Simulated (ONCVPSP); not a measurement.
**PBEsol ONCV dataset for ruthenium (Ru), fully relativistic all-electron reference.**

Input for ONCVPSP 4.0.1:

```
# ATOM AND REFERENCE CONFIGURATION
# atsym  z   nc   nv     iexc    psfile
  Ru 44.00    8    2  -116133      upf
#
#   n    l    f
    1    0    2.00
    2    0    2.00
    2    1    6.00
    3    0    2.00
    3    1    6.00
    3    2   10.00
    4    0    2.00
    4    1    6.00
    4    2    7.00
    5    0    1.00
#
# PSEUDOPOTENTIAL AND OPTIMIZATION
# lmax
    2
#
#   l,   rc,      ep,       ncon, nbas, qcut
    0    2.10    0.00    5    8    3.80
    1    2.45    0.13    4    7    3.60
    2    2.10    0.00    4    9    6.50
#
# LOCAL POTENTIAL
# lloc, lpopt,  rc(5),   dvloc0
    0    5    2.10    0.00
#
# VANDERBILT-KLEINMAN-BYLANDER PROJECTORs
# l, nproj, debl
    0    0    0.60
    1    2    3.30
    2    1    3.90
#
# MODEL CORE CHARGE
# icmod, fcfact, rcfact
    0    0.00    0.00
#
# LOG DERIVATIVE ANALYSIS
# epsh1, epsh2, depsh
   -2.00    5.00    0.02
#
# OUTPUT GRID
# rlmax, drl
    6.00    0.01
#
# TEST CONFIGURATIONS
# ncnf
    4
# nvcnf
#   n    l    f
    2
    4    2    7.00
    5    0    0.00
#
    2
    4    2    6.00
    5    0    0.00
#
    2
    4    2    5.00
    5    0    0.00
#
    3
    4    2    6.00
    5    0    1.00
    5    1    1.00
#
```

Command:

```bash
oncvpspr.x < Ru.dat > Ru.out
```

Resulting log (shortened: citation, most of the input echo, consistency checks and plot data are left out):

```
ONCVPSP  (Optimized Norm-Conservinng Vanderbilt PSeudopotential)
relativistic version 4.0.1

#   n    l    f        energy (Ha)
    1    0    2.00    -8.0529018D+02
    2    0    2.00    -1.1576586D+02
    2    1    6.00    -1.0217985D+02    -1.0698679D+02
    3    0    2.00    -2.0377917D+01
    3    1    6.00    -1.6156883D+01    -1.6972666D+01
    3    2   10.00    -9.9654390D+00    -1.0124439D+01
    4    0    2.00    -2.8030460D+00
    4    1    6.00    -1.6644976D+00    -1.7893296D+00
    4    2    7.00    -1.8708089D-01    -1.9892573D-01
    5    0    1.00    -1.5688784D-01

Reference configufation results
  iterations    30
  all-electron total energy (Ha)   -4.52922019D+03

Begin loop to  construct optimized pseudo wave functions
and semi-local pseudopoentials for all angular momenta

Calculating optimized projector #   1

 for l=   0

    Fraction of norm inside rc  0.138835
    Optimizing pswf for qcut=   3.79 a_B^-1,  ecut=   7.19 Ha

optimize: ERROR ps0norm > uunorm, code will stop
```

The run stopped because the continuity conditions at rc already need more norm inside rc than the all-electron wave has, so norm conservation cannot be met.

The run took about 0.28 s on one core of a shared server CPU.
